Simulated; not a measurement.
The gradient vanishes at this geometry of trigermane (point group Cs).

```xyz
11

Ge     0.8680     1.8399     0.1749
Ge    -0.9632     0.2409     0.0796
Ge    -0.1511    -2.0220    -0.2346
H      2.2175     1.1148     0.0355
H      0.7500     2.8645    -0.9651
H      0.8599     2.5922     1.5156
H     -1.9091     0.6091    -1.0788
H     -1.7793     0.3130     1.3839
H      0.7691    -2.4155     0.9330
H      0.6543    -2.1137    -1.5415
H     -1.3162    -3.0235    -0.3026
```
Charge 0, spin multiplicity 1.

Question: A frequency calculation with PBE0/def2-TZVP, restricted as run follows. What does it show?

Answer: First-order saddle, 74i cm⁻¹. Vibrational wavenumbers (cm⁻¹): 74i, 63, 78, 241, 288, 304, 411, 431, 496, 510, 639, 656 (the lowest ones). The lowest imaginary mode moves mainly H5, H6, H4. Stepping along it and relaxing lowers the energy by 2.53 kJ/mol: the bonds are kept (that point against this one: another conformation, Ge–Ge–Ge–H torsions 59/60/61/179/180° against 1/59/60/119/121/180°), and the point group is then C2v (minimum).
